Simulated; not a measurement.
An input meant for cyclo-(GeH2)3 (Ge3H6) (charge 0, singlet).

```yaml
crystal:
  periodic: [false, false, false]
  atoms:
    - {symbol: Ge, position_ang: [0.068286, -0.924079, 1.072745]}
    - {symbol: H, position_ang: [0.284517, -0.512220, 2.550112]}
    - {symbol: H, position_ang: [-0.059673, -2.457987, 0.900513]}
    - {symbol: Ge, position_ang: [-1.249635, 0.546945, -0.385549]}
    - {symbol: H, position_ang: [-2.178457, -0.094883, -1.445903]}
    - {symbol: H, position_ang: [-1.842140, 1.849584, 0.206908]}
    - {symbol: Ge, position_ang: [1.181118, 0.376970, -0.687076]}
    - {symbol: H, position_ang: [1.726563, -0.362292, -1.934085]}
    - {symbol: H, position_ang: [2.069411, 1.577980, -0.277676]}
basis:
  gaussian: {orbitals: aug-cc-pVDZ}
hamiltonian: {xc: {name: HF}}
correlation: {method: mp2, frozen_orbitals: {Ge: 0}}
scf: {lower_state_search: off}
output: {forces: true}
```

```sh
$ dft run in.yaml --threads 4 --pin off --events-out ev --progress --plain --max-ram 3916MiB
```

Shortened log:

```
Functional definition: HF
Error: "frozen_orbitals" has no count for H
```

In this input frozen orbitals are typed for one element alone, and the program wants a count for each (the count typed has to fit that element's core, too). The program refused the input.

Run time: the calculation behind this (9 atoms in its input) lasted 0.05 s of wall time on 4 threads of Arm Neoverse V1. The host was shared, and the program was a development build.
